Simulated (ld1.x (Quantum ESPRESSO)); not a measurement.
Po (Z = 84): one change to a TM potential, before and after

Po, norm-conserving Troullier–Martins (Kleinman–Bylander form), made with ld1.x (Quantum ESPRESSO) 7.5 (revPBE, scalar-relativistic). Core [Xe] 4f14, reference 5d10 6s2 6p3 (charge +1). Waves: 6s (bound): rc 1.40 bohr; 5d (bound): rc 1.45 bohr; 6p (bound): rc 2.10 bohr. Local part: the p channel. Core correction: Bessel-smoothed model core inside 1.05 bohr.

All-electron outer shells of the reference configuration (revPBE, scalar-relativistic, ld1.x):

| shell | level (eV) | outermost node (bohr) | outermost maximum (bohr) |
| --- | --- | --- | --- |
| 5p | -114.72 | 0.47 | 0.83 |
| 5d | -41.73 | 0.50 | 0.99 |
| 6s | -24.91 | 0.96 | 1.77 |
| 6p | -12.90 | 1.10 | 2.24 |

Change: local potential all-electron potential smoothed inside 2.10 bohr (lloc = -1).

Cutoffs: the cutoffs (Ry, on a coarse ladder) from which the occupation-weighted sum of valence levels, in a spherical-Bessel basis at the reference potential, stays within 10 and 1 mRy of its value at 400 Ry; they do not see the model core or the augmentation charge, which bear on the density cutoff. Errors are all-electron minus pseudo energies relative to the spin-unpolarised reference configuration.

Q: How do hardness, ghosts and transferability respond?

A: The potential gets neither clearly harder nor softer (90 Ry and 180 Ry → 90 Ry and 180 Ry); the s channel binds one level more than in the base; of the 7 tests that both files solve, the error grows in 2 and shrinks in 5 by more than 15 % and 0.3 meV (median size 21.8 → 7.9 meV); the range in which the s phases agree narrows (upper end 1.5 → -1.0); the range in which the p phases agree narrows (upper end 3.4 → 1.1); neither file shows a bound ghost.

| quantity | base | changed |
| --- | --- | --- |
| cutoff, loose | 90 Ry | 90 Ry |
| cutoff, tight | 180 Ry | 180 Ry |
| bound ghosts | none | none |
| error for 5d10 6s2 6p4, meV [ΔE -9.15 eV] | +5.6 | +7.9 |
| error for 5d10 6s2 6p2, meV [ΔE 16.92 eV] | -7.4 | -3.9 |
| error for 5d10 6s2 6p1, meV [ΔE 42.32 eV] | -22 | -7.5 |
| error for 5d10 6s0 6p6, meV [ΔE 14.04 eV] | -92 | -77 |
| error for 5d9 6s2 6p5, meV [ΔE 20.21 eV] | -339 | -116 |
| error for 5d10 6s2 6p3.5, meV [ΔE -5.49 eV] | +3.0 | +3.6 |
| error for 5d9 6s2 6p4, meV [ΔE 30.54 eV] | -281 | -21 |
| s: phases at 2.31 bohr within 0.05 rad from the reference energy up to (Ry; the scan ends near 5) | 1.5 | -1.0 |
| p: phases at 2.31 bohr within 0.05 rad from the reference energy up to (Ry; the scan ends near 5) | 3.4 | 1.1 |
| d: phases at 2.31 bohr within 0.05 rad from the reference energy up to (Ry; the scan ends near 5) | -0.6 | 0.3 |

Run times: two timed runs behind this took 1.5 s of wall time each, on one thread (processor not recorded).
